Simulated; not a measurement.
Someone proposes this structure and relaxes it. SiH(SiH3)3, start shape: trigonal monopyramidal, Si at the apex.

```xyz
14

Si    -0.3129    -0.5419    -0.7248
Si    -0.3129    -0.5419     1.4414
H     -1.7080    -0.5419     1.9354
H      0.3847    -1.7501     1.9354
H      0.3847     0.6663     1.9354
Si     1.8532    -0.5419    -0.7248
H      2.3473    -0.5419     0.6704
H      2.3473    -1.7501    -1.4223
H      2.3473     0.6663    -1.4223
Si    -1.3960     1.3340    -0.7248
H     -1.6430     1.7618    -2.1199
H     -2.6893     1.1577    -0.0272
H     -0.5966     2.3659    -0.0272
H     -1.0057    -1.7419    -0.7248
```
Charge 0, spin multiplicity 1.

**Question.** Does this structure survive relaxation with PBE0/def2-TZVP, restricted, and what comes out?

**Answer.** After 28 energy evaluations the energy has fallen by 32.7 kcal/mol and the intended bonds are there, in a shape that is tetrahedral. The end point (C3v): minimum.

Final geometry:
```xyz
14

Si    -0.3055    -0.4685    -0.3278
Si    -0.4754    -0.9185     1.9637
H     -1.9011    -0.9585     2.3874
H      0.1558    -2.2257     2.2906
H      0.2183     0.1485     2.7345
Si     1.9424    -0.4389    -0.9816
H      2.6632     0.6311    -0.2403
H      2.5928    -1.7433    -0.6831
H      2.0626    -0.1688    -2.4400
Si    -1.3212     1.5812    -0.8263
H     -1.2360     1.8693    -2.2834
H     -2.7542     1.5680    -0.4261
H     -0.6326     2.6730    -0.0862
H     -1.0091    -1.5486    -1.0815
```

Bonds are judged by distance (1.2 times the sum of covalent radii, 1.32 for bridging hydrogen, 1.5 where pieces are held stiffly; atoms across a flat four-ring of two O, N, S or halogen bridges, and doubly bridged s-block atoms, are not joined).
